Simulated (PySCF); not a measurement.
B(F)(Me)(NHMe) (C2H7BFN), SMILES CNB(C)F.

Coordinates come from a B3LYP-D3(BJ)/def2-SVP optimisation. The structure was generated by enumeration, and PubChem lists no compound with its InChIKey, so it may never have been made. Other conformers were not sampled.

Two levels are set side by side: TDA-PBE/def2-SVPD (PySCF) and TDA-ωB97X/def2-SVPD (PySCF). Vertical, same geometry. The lowest singlet is HOMO→LUMO 100 % with PBE and HOMO→LUMO 81 % with the other functional; states are paired by order. Differences are taken from unrounded values.

```
quantity                               TDA-ωB97X
-------------------------------------  ---------
lowest singlet excitation (eV)              7.21
lowest triplet excitation (TDA) (eV)        6.91
first bright state (f over 0.05) (eV)       8.77
its oscillator strength                     0.45
```

**Question.** What does TDA-PBE give, and how far is it from TDA-ωB97X? (The exact figures need the calculation; the answer reports its results.)

**Answer.** 
| quantity | TDA-PBE | TDA-PBE minus TDA-ωB97X |
|---|---|---|
| lowest singlet excitation (eV) | 5.98 | -1.23 |
| lowest triplet excitation (TDA) (eV) | 5.84 | -1.07 |
| first bright state (f over 0.05) (eV) | 7.77 | -0.99 |
| its oscillator strength | 0.44 | -0.01 |

Functionals without exact exchange tend to place singlet excitations lower, as here. Differences between two approximate levels are no errors against the true value.

Rough cost on one machine, each run with all the roots and properties that it gave: TDA-ωB97X against TDA-PBE about 5 times.
